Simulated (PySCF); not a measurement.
C5H9NS.
Bonds: C1–C2, C2–S3, S3–C4, C4–C5, C5–C6, C6–N7 (triple). Hydrogens: H8, H9, H10 on C1; H11, H12 on C2; H13, H14 on C4; H15, H16 on C5.

Theory: core-valence-separated Tamm–Dancoff BHandHLYP/aug-pcX-1 (pcseg-1 on H, def2-SVPD on S) in PySCF, non-relativistic, gas phase, PBE0-D3(BJ)/def2-SVP geometry. The energies are unshifted.

Task: What does the C 1s absorption edge look like?

Result: 
| E (eV) | f | core hole on | main final orbital | polarisation |
| --- | --- | --- | --- | --- |
| 284.02 | 0.0630 | C6 | LUMO+5 (30 %) | across the triple bond |
| 284.08 | 0.0647 | C6 | spread | across the triple bond |
| 285.54 | 0.0106 | C1 | LUMO (66 %) | – |
| 285.58 | 0.0522 | C2 | spread | – |
| 285.98 | 0.0491 | C4 | LUMO+5 (32 %) | – |
| 286.14 | 0.0249 | C1 | LUMO+1 (30 %) | – |
| 286.28 | 0.0285 | C1 | spread | – |
| 286.43 | 0.0152 | C2 | LUMO+1 (49 %) | – |
| 286.59 | 0.0157 | C5 | LUMO (35 %) | – |
| 286.64 | 0.0074 | C1 | spread | – |
| 286.75 | 0.0165 | C4 | LUMO (36 %) | – |
| 286.88 | 0.0323 | C2 | spread | – |
| 286.89 | 0.0005 | C6 | LUMO (44 %) | – |
| 286.93 | 0.0199 | C5 | spread | – |
| 287.19 | 0.0337 | C4 | spread | – |
| 287.22 | 0.0021 | C1 | LUMO+3 (35 %) | – |
| 287.31 | 0.0002 | C5 | spread | – |
| 287.36 | 0.0009 | C1 | LUMO+5 (52 %) | – |
| 287.50 | 0.0022 | C2 | LUMO (46 %) | – |
| 287.53 | 0.0175 | C4 | spread | – |
| 287.60 | 0.0081 | C1 | spread | – |
| 287.76 | 0.0015 | C1 | spread | – |

The first line with a tenth or more of the strongest one's intensity is at 284.02 eV (f = 0.063), with the hole on C6 (nitrile carbon), polarised across the triple bond: a 1s→π* resonance. The strongest listed is at 284.08 eV (f = 0.065; C6).

Task: What does the N 1s absorption edge look like?

Result: 
```csv
E (eV),f,core hole on,main final orbital,polarisation
397.26,0.0632,N7,spread,across the triple bond
397.41,0.0631,N7,spread,across the triple bond
400.83,0.0003,N7,LUMO (42 %),–
401.86,0.0004,N7,LUMO+2 (56 %),–
401.94,0.0003,N7,spread,–
402.24,0.0018,N7,spread,along the triple bond
402.44,0.0002,N7,LUMO+1 (47 %),–
```

The first line with a tenth or more of the strongest one's intensity is at 397.26 eV (f = 0.063), with the hole on N7 (nitrile nitrogen), polarised across the triple bond: a 1s→π* resonance. It is also the strongest listed.

Roots within 0.03 eV whose holes lie on the same, on equivalent or on shared atoms are summed into one line, and the highest roots are left out, as the search may have cut off their partners. Final orbitals are the ground state's empty Kohn–Sham orbitals. A dash: too weak, shared between unlike atoms, or no plane or axis to refer to.

Task: What are the wavelength and the wavenumber of the 284.02 eV line?

Result: λ = 12398.42 eV Å/284.02 eV = 43.653 Å; 2.2908 × 10⁶ cm⁻¹.

The ionisation thresholds weren't computed; near and above them a finite basis only mimics Rydberg series and continuum.

Shape of the structure used: `[CH3:1][CH2:2][S:3][CH2:4][CH2:5][C:6]#[N:7]`: C1–C2–S3–C4 66°, C2–S3–C4–C5 -98°, S3–C4–C5–C6 180°.

One conformer stands for the species.

The PySCF run behind this (16 atoms in its input) took 29 s (wall time) on one thread of Arm Neoverse V1, with a peak memory of 0.94 GiB. The host was shared, so the time is rough.
